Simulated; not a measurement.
Cm2+, 94 electrons, occupied as [Rn] 5f8. Calculated with a radial shooting solver on a logarithmic mesh with Libxc functionals: non-relativistic Kohn-Sham, PBE, spin-polarised, spherical densities, point nucleus; open shells are filled with parallel spins first (spin-orbit coupling, left out, can overturn this in heavy ions); relativity is left out, which matters for an element this heavy.

Radial electron density D(r) = 4 pi r^2 rho(r):

r (bohr)  D(r) (e/bohr)    spin D(r)
0.001712          16.96  -0.00000112
0.002302          27.38  -0.00000181
0.003095          42.52  -0.00000282
0.004161          62.70  -0.00000420
0.005594          86.36  -0.00000603
0.007521          108.8  -0.00000888
0.01011           122.9   -0.0000162
0.01359           123.6   -0.0000440
0.01828           116.9    -0.000153
0.02457           121.7    -0.000519
0.03304           150.0     -0.00139
0.04442           178.1     -0.00159
0.05972           171.0       0.0106
0.08029           154.8       0.0877
0.108             172.4        0.365
0.1451            163.3        0.974
0.1951            120.7         1.60
0.2623            131.0         1.31
0.3527            109.1        0.147
0.4742            51.55        0.626
0.6376            44.77         3.90
0.8572            34.68         6.24
1.152             17.46         5.07
1.549             10.47         2.46
2.083             5.011        0.659
2.801             1.228       0.0771
3.766            0.1335      0.00190
5.063          0.005155   -0.0000888

D(r) has 5 maxima, at r = 0.0119, 0.0485, 0.121, 0.284, 0.658 bohr, and minima at 0.0200, 0.0797, 0.210, 0.561 bohr, inside which lie 1.90, 11.40, 31.10, 62.30 electrons.

Cost: the calculation behind this took 0.28 s of wall time on one thread (processor not recorded).
